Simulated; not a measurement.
Species: Sg IV. Configuration: [Rn] 5f14 6d3. Calculated with a radial shooting solver on a logarithmic mesh with Libxc functionals: scalar-relativistic Kohn-Sham, PBEsol, spin-polarised, spherical densities, finite nucleus; open shells are filled with parallel spins first (spin-orbit coupling, left out, can overturn this in heavy ions); Fermi nuclear charge, rms radius 5.97 fm (estimated from 0.836 A^(1/3) + 0.57 fm).

Unscreened Slater integrals over Kohn-Sham orbitals (eV). They are taken over the spin-up orbitals.

integral,value
"F0(6d,6d)",12.485
"F2(6d,6d)",6.7285
"F4(6d,6d)",4.5135
"F0(6d,5f)",15.499
"F2(6d,5f)",4.6513
"F4(6d,5f)",2.3394
"G1(6d,5f)",1.9217
"G3(6d,5f)",1.6009
"G5(6d,5f)",1.2538
"F0(6d,6p)",14.367
"F2(6d,6p)",6.9886
"G1(6d,6p)",7.7398
"G3(6d,6p)",4.8721
"F0(6d,6s)",15.083
"G2(6d,6s)",3.5642
"F0(5f,5f)",28.571
"F2(5f,5f)",14.367
"F4(5f,5f)",9.4803
"F6(5f,5f)",7.0038
"F0(5f,6p)",20.904
"F2(5f,6p)",8.6480
"G2(5f,6p)",4.7704
"G4(5f,6p)",3.6613
"F0(5f,6s)",24.675
"G3(5f,6s)",7.0020
"F0(6p,6p)",17.976
"F2(6p,6p)",9.8611
"F0(6p,6s)",19.781
"G1(6p,6s)",11.812
"F0(6s,6s)",22.602

Derived for the open shells (J is the average intra-shell exchange parameter used in DFT+U). 6d: Racah B = F2/49 - 5 F4/441 = 0.08614 eV, C = 35 F4/441 = 0.3582 eV, C/B = 4.16, F4/F2 = 0.671, J = (F2 + F4)/14 = 0.8030 eV.

Timing: the calculation behind this took 0.5 s on one thread (processor not recorded).
